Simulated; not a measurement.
Results of a calculation; reference values are marked as such.
Fractional charge and spin in the 7s shell of curium: the spin-up occupation runs from 0 to 1 and the spin-down occupation from 0 to 1; the fullest corner is Cm, [Rn] 5f(up 3.5, down 3.5) 6d(up 0.5, down 0.5) 7s(up 1, down 1). Code: a radial shooting solver on a logarithmic mesh with Libxc functionals. Model: scalar-relativistic Kohn-Sham, r2SCAN, spin-polarised, spherical densities, finite nucleus; meta-GGA in the generalised Kohn-Sham scheme; Fermi nuclear charge, rms radius of each element as measured or else 0.836 A^(1/3) + 0.57 fm. Energy (eV) above the fullest corner. The planes named below are the two flat planes that join the four corners, with an edge along up + down = one added electron.

| down \ up | 0 | 0.25 | 0.5 | 0.75 | 1 |
|---|---|---|---|---|---|
| 0 | 19.519 | 15.875 | 12.533 | 9.495 | 6.764 |
| 0.25 | 15.875 | 12.629 | 9.680 | 7.028 | 4.669 |
| 0.5 | 12.533 | 9.680 | 7.119 | 4.840 | 2.846 |
| 0.75 | 9.495 | 7.028 | 4.840 | 2.926 | 1.289 |
| 1 | 6.764 | 4.669 | 2.846 | 1.289 | 0.000 |

Corners above the fullest one (they belong to Cm+ and the next ion): (up 1, down 0) 6.764 eV, (up 0, down 1) 6.764 eV, (up 0, down 0) 19.519 eV. With half an added electron in each spin the energy lies 0.355 eV from the planes, and with half an added electron in spin up alone -0.609 eV. The planes are only a guide here: the flat-plane condition holds for ground states with one frontier orbital, while this shell lies below other occupied shells, so the corners above the fullest one are inner-hole states and not the ground states of those ions.

Cost: 15 timed runs behind this took 0.51 to 0.73 s of wall time each (median 0.57 s), on one thread (processor not recorded).
